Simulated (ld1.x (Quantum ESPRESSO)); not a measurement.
# B (Z = 5): RRKJ pseudisation with PBEsol, fully relativistic reference atom.

boron, norm-conserving RRKJ (Kleinman–Bylander form), made with ld1.x (Quantum ESPRESSO) 7.5 (PBEsol, fully relativistic). Core none, reference 1s2 2s2 2p1. Waves: 1s (bound): rc 0.35 bohr; 2p (bound): rc 3.75 bohr. Local part: all-electron potential smoothed inside 3.45 bohr (lloc = -1). Core correction: none. rho0 = 0.005.

Open shells are filled in proportion to 2j + 1 (rel_dist='average').

Occupied shells without a wave of their own: 2s. They enter only through the test configuration that unscreens the potential.

All-electron outer shells of the reference configuration (PBEsol, scalar-relativistic, ld1.x):

| shell | level (eV) | outermost node (bohr) | outermost maximum (bohr) |
| --- | --- | --- | --- |
| 1s | -179.55 | – | 0.21 |
| 2s | -9.36 | 0.46 | 1.52 |
| 2p | -3.56 | – | 1.59 |

Problem. Does the generator finish with these settings?

Solution. No. ld1.x (Quantum ESPRESSO) 7.5 stopped with "run_pseudo: Errors in PS-KS equation": the pseudo-atom solver did not find the valence states with the expected number of nodes, which is the usual sign of a ghost state. Before that it printed "Warning: n=1, l=0 expected 0 nodes, found 1".

Cost: the run behind this lasted 0.31 s of wall time on one thread (processor not recorded).
